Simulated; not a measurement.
N, configuration [He] 2s2 2p3. Method: non-relativistic Kohn-Sham, LDA (Slater exchange, Perdew-Wang correlation), spin-polarised, spherical densities, point nucleus; open shells are filled with parallel spins first; computed with a radial shooting solver on a logarithmic mesh with Libxc functionals.

Normalised radial functions P(r) = r R(r), r in bohr:

```
   r/bohr * 1s up, o 2p up, + 2p down (the largest magnitude, 1.87, reaches the edge; | marks zero, & curves that meet)
  0.01709 &               *
  0.02122 &                  *
  0.02633 &                     *
  0.03268 &                          *
  0.04056 &                              *
  0.05034 |&                                  *
  0.06248 |&                                       *
  0.07816 |&                                             *
  0.09701 | &                                                *
   0.1204 |  &                                                  *
   0.1494 |   &                                                  *
   0.1855 |    +o                                               *
   0.2302 |      +o                                         *
   0.2857 |        +o                                *
   0.3574 |           +o                    *
   0.4435 |              +o       *
   0.5505 |               *+ o
   0.6832 |        *         +  o
   0.8479 |   *                + o
    1.052 |*                   + o
    1.306 *                    +o
    1.634 *                  &
    2.028 *              o+
    2.517 *          o +
    3.124 *      o +
    3.877 *   o +
    4.812 * o +
    5.972 *o+
```

1s up: eigenvalue -380.83 eV, 0 radial nodes, <r> = 0.232 bohr, 90 % of the charge inside 0.416 bohr. 2p up: eigenvalue -8.395 eV, 0 radial nodes, <r> = 1.43 bohr, 90 % of the charge inside 2.48 bohr. 2p down (empty): eigenvalue -4.377 eV, 0 radial nodes, <r> = 1.68 bohr, 90 % of the charge inside 3.02 bohr.

Time and hardware: the calculation behind this needed 0.08 s (wall time) on one thread (processor not recorded).
